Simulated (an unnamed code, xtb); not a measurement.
PBE against CCSD(T) for PH4, multiplicity 2. Each level is taken at its own relaxed geometries (xtb for GFN1-xTB, GFN2-xTB; the unnamed code for the rest; where no basis is named, def2-TZVP; correlated levels with the program's default frozen cores; DFT functionals carry a dispersion term only where D3 is named; B3LYP without a tag has the VWN-RPA local term).

The structure compared is the lowest at CCSD(T) among those that both levels reach and that pass the checks made (modes over 15 cm⁻¹, clear bonding, no singlet with degenerate open orbitals and, where defined, T1 under 0.022 for singlets or 0.03 for open shells and <S²> within 0.1 of the pure value). Its geometry at CCSD(T):

```xyz
5

P      0.0000     0.0000     0.3143
H      1.0780     0.0000    -0.5905
H      0.0000     1.5132     0.4334
H     -1.0780     0.0000    -0.5905
H      0.0000    -1.5132     0.4334
```
Charge 0, spin multiplicity 2.

```json
[
 {"quantity": "D4h saddle (square planar; mode on H atoms) above the C2v minimum (kcal/mol)", "GFN1-xTB": "-", "GFN2-xTB": "28.1", "B3LYP/6-31G*": "36.7", "LDA/6-31G*": "-", "PBE": "35.2", "CAM-B3LYP": "36.3", "CCSD(T)": "35.0", "PBE − CCSD(T)": "+0.2"},
 {"quantity": "C4v saddle (square pyramidal with the centre at the apex; mode on H atoms) above the C2v minimum (kcal/mol)", "GFN1-xTB": "22.0", "GFN2-xTB": "20.2", "B3LYP/6-31G*": "28.0", "LDA/6-31G*": "23.9", "PBE": "23.5", "CAM-B3LYP": "27.5", "CCSD(T)": "28.2", "PBE − CCSD(T)": "-4.7"},
 {"quantity": "shortest P–H bond (Å)", "GFN1-xTB": "1.380", "GFN2-xTB": "1.383", "B3LYP/6-31G*": "1.414", "LDA/6-31G*": "1.427", "PBE": "1.420", "CAM-B3LYP": "1.404", "CCSD(T)": "1.407", "PBE − CCSD(T)": "+0.013"},
 {"quantity": "longest P–H bond (Å)", "GFN1-xTB": "1.535", "GFN2-xTB": "1.493", "B3LYP/6-31G*": "1.534", "LDA/6-31G*": "1.549", "PBE": "1.536", "CAM-B3LYP": "1.516", "CCSD(T)": "1.518", "PBE − CCSD(T)": "+0.018"},
 {"quantity": "highest mode (cm⁻¹)", "GFN1-xTB": "2419", "GFN2-xTB": "2410", "B3LYP/6-31G*": "2480", "LDA/6-31G*": "2408", "PBE": "2397", "CAM-B3LYP": "2496", "CCSD(T)": "2491", "PBE − CCSD(T)": "-94"},
 {"quantity": "harmonic zero-point energy (kcal/mol)", "GFN1-xTB": "18.39", "GFN2-xTB": "18.78", "B3LYP/6-31G*": "18.89", "LDA/6-31G*": "18.26", "PBE": "18.18", "CAM-B3LYP": "19.07", "CCSD(T)": "19.09", "PBE − CCSD(T)": "-0.91"}
]
```

A dash: that level gave no like point that passes the checks.

Energy differences are electronic, without zero-point terms. The ab initio and DFT runs are unrestricted. Only some starts were tried; other isomers or loose complexes may lie lower. Modes are matched by rank, not by symmetry. 

CCSD(T) is a level with limits of its own, so these are differences from it and not errors. Differences are taken before rounding.
Like structures have the same bonds, angles within 12° and torsions within 30°; open shells and d-metal species must also agree within 0.045 Å and 12 % in the top mode, and such a diatomic may not be both longer by over 0.015 Å and stiffer by over 3 % at one level, to screen out the grossest mismatches of electronic state.
GFN1-xTB, GFN2-xTB: This xTB method has no spin polarisation; the multiplicity only sets the occupations.
Bonds are judged by distance (1.2 times the sum of covalent radii, 1.32 for bridging hydrogen, 1.5 where pieces are held stiffly; atoms across a flat four-ring of two O, N, S or halogen bridges, and doubly bridged s-block atoms, are not joined).
